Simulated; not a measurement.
Values are calculated unless marked as measured or tabulated.
Initial-state core-level shifts of the einsteinium ion Es+ when its valence configuration changes from [Rn] 5f11 7s1. Code: a radial shooting solver on a logarithmic mesh with Libxc functionals. Model: Dirac Kohn-Sham, PBEsol, spin-unpolarised, spherical densities, point nucleus; open shells fill j = l - 1/2 first. Shifts are changes of the shell-averaged eigenvalues in eV (positive: less bound).

valence               2s      4s      5s      6s
5f11 7p1          -1.159  -1.152  -1.155  -1.207
5f11 6d1          +1.110  +1.088  +1.104  +1.227
5f10 6d1 7s1      -5.046  -5.363  -5.309  -3.604
5f11 6d0.5 7s0.5  +0.582  +0.570  +0.578  +0.641
5f9.5 6d1.5 7s1   -7.687  -8.181  -8.078  -5.378
5f11.5 7s0.5      +2.900  +3.026  +3.028  +2.406
5f10.5 7s0.5 7p1  -4.311  -4.445  -4.433  -3.717
5f10 6d2          -3.703  -4.044  -3.979  -2.184
5f12              +5.455  +5.692  +5.708  +4.597

Timing: 10 timed runs behind this needed 0.31 to 0.38 s of wall time each (median 0.34 s), on one thread (processor not recorded).
